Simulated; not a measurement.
Computed with an electronic-structure code on PBE0-D4/def2-TZVP structures; ΔE is electronic, products minus reactants. CCSD(T)/CBS adds triple-zeta CCSD(T) − MP2 to the extrapolated MP2 energy (def2 sets, frozen cores). DFT in def2-TZVPP. One conformer a species, not always the lowest.

Consider the redistribution: `C[SiH2]B(F)Cl` + `NBN` → `NB(F)Cl` + `C[SiH2]BN`.

`C[SiH2]B(F)Cl`:

```xyz
10

C     0.152   -1.057    1.037
Si    0.688    0.352   -0.070
B    -0.829    1.011   -1.248
F    -0.663    1.993   -2.110
Cl   -2.437    0.298   -1.173
H    -0.199   -1.902    0.440
H     0.979   -1.399    1.663
H    -0.667   -0.745    1.689
H     1.807   -0.063   -0.963
H     1.170    1.511    0.735
```

`NBN`:

```xyz
8

N     0.595    0.143    1.093
B    -0.415    0.216    0.113
N    -0.263   -0.315   -1.183
H     1.493   -0.286    0.954
H     0.470    0.525    2.011
H    -1.450    0.753    0.395
H    -0.993   -0.254   -1.869
H     0.563   -0.782   -1.514
```

`NB(F)Cl`:

Z-matrix (Å, degrees):
```
N
B 1 1.388
H 1 1.003 2 122.7
H 1 1.005 2 122.0 3 180.0
F 2 1.328 1 120.6 3 -180.0
Cl 2 1.766 1 121.2 3 -0.0
```

`C[SiH2]BN`:

```xyz
12

C     1.341   -0.528    1.417
Si   -0.159   -0.806    0.315
B    -0.252    0.512   -1.210
N    -1.380    1.293   -1.411
H     1.312    0.465    1.871
H     1.383   -1.267    2.219
H     2.262   -0.604    0.835
H    -1.400   -0.729    1.152
H    -0.104   -2.200   -0.223
H     0.659    0.660   -1.979
H    -1.466    1.958   -2.163
H    -2.196    1.247   -0.824
```

```tsv
level	ΔE (kcal/mol)
PBE-D4	-6.5
PBE0-D4	-7.1
ωB97X-V	-6.7
B2PLYP	-6.9
```

Task: What does CCSD(T)/CBS give? (Best estimate.)

Result: Computed: -6.7 kcal/mol. The listed levels differ from it by 0.2, -0.4, 0.0, -0.2 kcal/mol.

Largest T1 diagnostic among the species: 0.013.

CCSD(T)/CBS has its own doubt, a few kJ/mol and more with outer-core shells, so smaller differences from it don't rank the levels.

Wall times of runs on species here (6 to 12 atoms): PBE-D4/def2-TZVPP single point (4 runs), 2.3 to 3.8 s each on 2 to 4 threads; wB97X-V/def2-TZVPP single point (4 runs), 6 to 12 s each on 2 to 4 threads; PBE0-D4/def2-TZVP relaxation (4 runs), 13 to 92 s each on 2 to 4 threads; PBE0-D4/def2-TZVP vibrational analysis (3 runs), 71 s to 3.2 min each on 2 threads. They ran on Arm Neoverse V1 or Arm Neoverse V2 (where recorded). Some hosts were shared, and the program was a development build.
